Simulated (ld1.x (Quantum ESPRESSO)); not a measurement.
Building the PAW potential for thallium (PW91, scalar-relativistic).

ld1.x (Quantum ESPRESSO) 7.5 was run on this input:

```
&input
   title='Tl', zed=81., rel=1, dft='PW91', iswitch=3,
   config='[Xe] 4f14 5d10 5f-2 6s2 6p1',
   nld=4, rlderiv=2.55, eminld=-12.0, emaxld=5.0, deld=0.04
 /
 &inputp
   pseudotype=3, lpaw=.true., tm=.true., lloc=-1, rcloc=2.30,
   nlcc=.true.,
   which_augfun='BESSEL', rmatch_augfun=0.85,
   file_pseudopw='Tl.UPF', file_wfcaegen='ae.wfc', file_wfcncgen='nc.wfc', file_beta='beta', file_chi='chi', file_wfcusgen='us.wfc'
 /
8
5S  1  0   2.00   0.00  1.10  1.35  0.0
6S  2  0   2.00   0.00  1.10  1.35  0.0
5P  2  1   6.00   0.00  1.65  1.90  0.0
6P  3  1   1.00   0.00  1.65  1.90  0.0
5D  3  2  10.00   0.00  1.95  2.35  0.0
5D  3  2   0.00   1.90  1.95  2.35  0.0
5F  4  3  -2.00   0.45  1.65  1.90  0.0
5F  4  3  -2.00   1.80  1.65  1.90  0.0
 &test
   configts(1)='5s2 5p6 5d10 6s2 6p1'
 /
```

Command:

```bash
ld1.x < Tl.in > Tl.out
```

Resulting log (shortened: banner, matrices, multipoles, cross overlaps and the repeated all-electron block are left out):

```
Program LD1 v.7.5
     --------------------------- All-electron run ----------------------------

     Tl
     scalar relativistic calculation

     atomic number is 81.00
     dft =PW91   lsd =0 sic =0 latt =0  beta=0.20 tr2=1.0E-14
     Exchange-correlation= PW91
                           (   1   4   2   2   0   0   0)
     mesh =1281 r(mesh) = 100.03807 a.u. xmin = -7.00 dx = 0.01250
     1 Ry =  13.60569312 eV, c = 137.03599908

     n l     nl                  e(Ry)          e(Ha)          e(eV)
     1 0     1S 1( 2.00)     -6294.8289     -3147.4145    -85645.5108
     2 0     2S 1( 2.00)     -1120.7778      -560.3889    -15248.9591
     2 1     2P 1( 6.00)      -963.8056      -481.9028    -13113.2429
     3 0     3S 1( 2.00)      -267.5199      -133.7599     -3639.7936
     3 1     3P 1( 6.00)      -222.3535      -111.1768     -3025.2741
     4 0     4S 1( 2.00)       -59.7061       -29.8530      -812.3423
     4 1     4P 1( 6.00)       -44.9043       -22.4521      -610.9540
     3 2     3D 1(10.00)      -175.6059       -87.8030     -2389.2403
     5 0     5S 1( 2.00)        -9.6355        -4.8177      -131.0975
     5 1     5P 1( 6.00)        -5.5973        -2.7987       -76.1554
     4 2     4D 1(10.00)       -27.5697       -13.7849      -375.1051
     4 3     4F 1(14.00)        -8.3881        -4.1941      -114.1265
     5 2     5D 1(10.00)        -1.1411        -0.5706       -15.5256
     6 0     6S 1( 2.00)        -0.7071        -0.3535        -9.6203
     6 1     6P 1( 1.00)        -0.1766        -0.0883        -2.4032

     final scf error:  2.0E-15 reached in  28 iterations

     Etot =  -40495.634533 Ry,  -20247.817267 Ha, -550971.176283 eV

     Ekin =   45628.198253 Ry,   22814.099127 Ha,  620803.263191 eV
     Encl = -101005.958925 Ry,  -50502.979463 Ha,-1374256.080732 eV
     Eh   =   15642.486886 Ry,    7821.243443 Ha,  212826.876249 eV
     Exc  =    -760.360747 Ry,    -380.180374 Ha,  -10345.234991 eV

     normalization and overlap integrals

     s(1S/1S) =  1.000000  <r> =   0.0163  <r2> =    0.0004  r(max) =   0.0100
     s(2S/2S) =  1.000000  <r> =   0.0687  <r2> =    0.0056  r(max) =   0.0582
     s(2P/2P) =  1.000000  <r> =   0.0623  <r2> =    0.0048  r(max) =   0.0482
     s(3S/3S) =  1.000000  <r> =   0.1775  <r2> =    0.0361  r(max) =   0.1642
     s(3P/3P) =  1.000000  <r> =   0.1793  <r2> =    0.0373  r(max) =   0.1642
     s(4S/4S) =  1.000000  <r> =   0.3916  <r2> =    0.1730  r(max) =   0.3699
     s(4P/4P) =  1.000000  <r> =   0.4176  <r2> =    0.1981  r(max) =   0.3889
     s(3D/3D) =  1.000000  <r> =   0.1624  <r2> =    0.0309  r(max) =   0.1327
     s(5S/5S) =  1.000000  <r> =   0.8767  <r2> =    0.8616  r(max) =   0.8030
     s(5P/5P) =  1.000000  <r> =   1.0073  <r2> =    1.1461  r(max) =   0.9099
     s(4D/4D) =  1.000000  <r> =   0.4398  <r2> =    0.2233  r(max) =   0.3938
     s(4F/4F) =  1.000000  <r> =   0.4676  <r2> =    0.2628  r(max) =   0.3563
     s(5D/5D) =  1.000000  <r> =   1.3908  <r2> =    2.2779  r(max) =   1.1113
     s(6S/6S) =  1.000000  <r> =   2.4738  <r2> =    6.9913  r(max) =   2.0762
     s(6P/6P) =  1.000000  <r> =   3.8485  <r2> =   17.6633  r(max) =   2.9097

     ------------------------ End of All-electron run ------------------------

     --------------------- Generating PAW atomic setup --------------------

      Generating local potential from pseudized AE potential:
      Matching radius rcloc =   2.3000

      Local pseudo, rcloc= 2.295 Estimated cut-off energy=     4.77 Ry

      Computing core charge for nlcc:

       r > 0.69 : true rho core
       r < 0.69 : rho core = a sin(br)/r    a=  65.37  b=   3.88

      Integrated core pseudo-charge :  15.27
      Wfc-us  5S rcutus= 1.357  Estimated cut-off energy=    30.02 Ry
      Wfc-us  6S rcutus= 1.357  Estimated cut-off energy=    59.70 Ry
      Wfc-us  5P rcutus= 1.879  Estimated cut-off energy=    25.20 Ry
      Wfc-us  6P rcutus= 1.879  Estimated cut-off energy=    46.97 Ry
      Wfc-us  5D rcutus= 2.353  Estimated cut-off energy=    21.85 Ry
      Wfc-us  5D rcutus= 2.353  Estimated cut-off energy=    18.88 Ry
      Wfc-us  5F rcutus= 1.879  Estimated cut-off energy=    40.54 Ry
      Wfc-us  5F rcutus= 1.879  Estimated cut-off energy=    42.15 Ry

     Required augmentation: BESSEL   radius:    0.850000
     Suggested rho cutoff for augmentation: 211.61 Ry

     Estimated PAW energy =-1066.272277 Ryd

     ------------------- End of pseudopotential generation -------------------

     Computing logarithmic derivative in   2.55185
     Computing logarithmic derivative in   2.55185
     Computing the partial wave expansion
     R is outside the sphere for l=    0 j= 0.00
     R is outside the sphere for l=    0 j= 0.00
     R is outside the sphere for l=    1 j= 0.00
     R is outside the sphere for l=    1 j= 0.00
     R is outside the sphere for l=    2 j= 0.00
     R is outside the sphere for l=    2 j= 0.00
     R is outside the sphere for l=    3 j= 0.00
     R is outside the sphere for l=    3 j= 0.00

     ---------------------- Testing the pseudopotential ----------------------

     Tl
     scalar relativistic calculation

     atomic number is 81.00   valence charge is 21.00
     dft = SLA  PW   GGX  GGC   lsd =0 sic =0 latt =0  beta=0.20 tr2=1.0E-14
     mesh =1281 r(mesh) = 100.03807 xmin = -7.00 dx = 0.01250

     n l     nl             e AE (Ry)        e PS (Ry)    De AE-PS (Ry)
     1 0     5S   1( 2.00)       -9.63549       -9.63536       -0.00013
     2 1     5P   1( 6.00)       -5.59732       -5.59716       -0.00016
     3 2     5D   1(10.00)       -1.14111       -1.14099       -0.00012
     2 0     6S   1( 2.00)       -0.70708       -0.70705       -0.00002
     3 1     6P   1( 1.00)       -0.17663       -0.17664        0.00001

     eps = 9.8E-15  iter = 45

     Etot =  -40495.634533 Ry,  -20247.817267 Ha, -550971.176283 eV
     Etotps = -1066.272280 Ry,    -533.136140 Ha,  -14507.373432 eV

     Ekin =     568.471415 Ry,     284.235708 Ha,    7734.447628 eV
     Encl =   -1165.121943 Ry,    -582.560971 Ha,  -15852.291601 eV
     Ehrt =     290.739698 Ry,     145.369849 Ha,    3955.715109 eV
     Ecxc =    -760.361451 Ry,    -380.180726 Ha,  -10345.244568 eV
     (Ecc =     -48.168676 Ry,     -24.084338 Ha,    -655.368222 eV)

     ---------------------- End of pseudopotential test ----------------------
```

Generation and configuration tests took about 2.2 s on one core of a shared server CPU.
